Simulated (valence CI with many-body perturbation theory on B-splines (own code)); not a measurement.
Cm⁶⁵⁺ in brief

Calculated by valence CI with perturbative core correlation (CI+MBPT): three valence electrons over a frozen Dirac-Fock core [Ar] 3d10, a basis of 9 s, 9 p, 8 d, 6 f, 3 g, 1 h functions for each j, with the one-electron correlation potential Σ1 (screened to all orders), the two-electron term Σ2, the three-electron term Σ3, Breit, model QED; selected single and double excitations, second order for the rest, scaled by the run's own slope (own B-spline code, finite nucleus).

The last digits are not significant, and no measured levels were compared; by estimate large intervals hold to a few tenths of a per cent, small ones and those within an open d or f shell to about a per cent.

Levels are named by their leading jj configuration (3d3/2^4 stands for four electrons in 3d with j = 3/2), which in mixed levels can hold well under half, so a name can repeat and another be missing.

Rates and lifetimes use the calculated energies. Strong lines usually hold to 10 to 20 %, long lifetimes can be off by a factor of two.

(1) What is the ground level?

(2) Name the longest-lived excited levels whose lifetime is computed, and their main decay.

(3) How well does LS coupling describe the low levels?

(4) Where does the other parity begin?

(5) What are the static dipole polarisabilities of the lowest levels?

(6) Among levels below 86.083 Ry, which E1 lines absorb most strongly from the ground level?

(7) What is the ionisation energy?

## Answers

(1) (4s^2 4p1/2) J=1/2, composition 100 % 4s²4p ²P°, g = 0.651.

(2) (4s^2 4p3/2) J=3/2 at 29.333 Ry lives 1.22 ns, mostly by E1 to (4s 4p1/2^2) J=1/2.

(3) Among the lowest 20 levels the leading LS term, summed over configurations, holds 63 % on average. For single configurations the figures are 62 % in LS and 98 % in jj coupling. Terms mix most in the J = 3/2 level at 59.134 Ry, where the leading one holds 32 %.

(4) At (4s 4p1/2^2) J=1/2, 11.766 Ry.

(5) (4s^2 4p1/2) J=1/2 0.00692 bohr³, of which the core gives 0.000567.

(6) to (4s^2 4d3/2) J=3/2 at 1.928 nm, f = 1.02; to (4s 4p1/2 4p3/2) J=3/2 at 2.183 nm, f = 0.534; to (4s 4p1/2 4p3/2) J=1/2 at 2.174 nm, f = 0.466.

(7) 4884.1 eV; NIST lists 4880 ± 30 eV (theoretical).

Time and hardware: a run of the calculation behind this needed 58 s (wall time) on one thread of Arm Neoverse N1. The host was shared, so the time is rough.
